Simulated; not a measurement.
Results of a calculation; reference values are marked as such.
Species: Co2+. Configuration: [Ne] 3s1.75 3p6 3d7.25 (fractional occupations, a model configuration).

Level of theory: scalar-relativistic Kohn-Sham, PBE, spin-polarised, spherical densities, point nucleus; open shells are filled with parallel spins first (a radial shooting solver on a logarithmic mesh with Libxc functionals).

Energy parts (eV):
part                      energy
total                 -37862.333
kinetic                38351.732
electron-nucleus      -90230.329
Hartree                15620.611
exchange-correlation   -1604.347

Orbitals (lengths in bohr, moments of r in powers of bohr; r(max) is where P^2 peaks):
orbital	occ.	eigenvalue (eV)	<r>	r(max)	<r^2>	<r^4>
1s up	1	-7613.536	0.05619	0.03678	0.004246	0.00004638
1s down	1	-7613.392	0.05619	0.03678	0.004246	0.00004637
2s up	1	-918.8365	0.2556	0.2131	0.07710	0.01037
2s down	1	-917.2737	0.2553	0.2130	0.07693	0.01031
2p up	3	-789.7130	0.2250	0.1720	0.06221	0.007859
2p down	3	-788.4989	0.2248	0.1719	0.06203	0.007808
3s up	1	-123.2938	0.7729	0.6686	0.6897	0.7719
3s down	0.75	-119.7761	0.7755	0.6694	0.6947	0.7859
3p up	3	-86.4991	0.8139	0.6782	0.7810	1.070
3p down	3	-83.0777	0.8185	0.6796	0.7908	1.104
3d up	5	-28.6288	1.002	0.6653	1.301	4.227
3d down	2.25	-25.5651	1.040	0.6721	1.420	5.224

The highest occupied level is 3d down at -25.565 eV. Summed over all electrons, <r^2> = 16.16 bohr^2, which gives a Langevin (diamagnetic) susceptibility term of -12.8 x 10^-6 cm^3/mol. The density falls to 0.001 e/bohr^3 at r = 3.01 bohr.

The run behind this took 0.15 s on one thread of AMD EPYC 7R43. The host was shared, so the time is rough.
